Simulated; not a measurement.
Consider the redistribution: `[SiH3][SiH2][SnH3]` + `CO[SiH2]S` → `[SiH3][SiH2]O[SiH2]S` + `[CH3][SnH3]`.

Calculated with an electronic-structure code (gas phase, PBE0-D4/def2-TZVP geometries, no zero-point term in ΔE). CCSD(T)/CBS adds triple-zeta CCSD(T) − MP2 to the extrapolated MP2 energy (def2 sets, frozen cores). This one scheme is used for every species. Elements past krypton have def2 core potentials. For Sn outer-core shells are correlated without core-valence functions, which leaves a few kJ/mol of doubt a bond. One conformer a species, not always the lowest.

| species | CCSD(T)/CBS(def2) energy (Eh) |
| --- | --- |
| `[SiH3][SiH2][SnH3]` | -796.96755 |
| `CO[SiH2]S` | -803.74459 |
| `[SiH3][SiH2]O[SiH2]S` | -1345.10495 |
| `[CH3][SnH3]` | -255.66383 |

Work out ΔE.

ΔE = (-1345.10495) + (-255.66383) − (-796.96755) − (-803.74459) = -0.05664 Eh = -35.5 kcal/mol.

Largest T1 diagnostic among the species: 0.014.

From PBE to PBE0 (25 % exact exchange), in def2-TZVPP and without D4, ΔE moves by −1.4 kcal/mol. The D4 term adds −1.4 kcal/mol with B3LYP and −0.8 kcal/mol with PBE0; it sums over pairs of atoms, weighted by their polarisabilities, and B3LYP, whose exchange is more repulsive, gets the larger term.

B3LYP here is the variant with VWN-RPA as its local correlation; programs differ in this.

Wall-clock times of runs on species here (8 to 13 atoms): PBE0-D4/def2-TZVPP single point (4 runs), 0.95 to 6 s each on 2 to 4 threads; CCSD(T)/def2-TZVPP single point (4 runs), 2 s to 16 min each on 2 to 4 threads, plus one NVIDIA H100 GPU for one of the runs. They ran on AMD EPYC 7R13 or Arm Neoverse V1 (where recorded). Some hosts and some GPUs were shared with other jobs. The program was a development build.
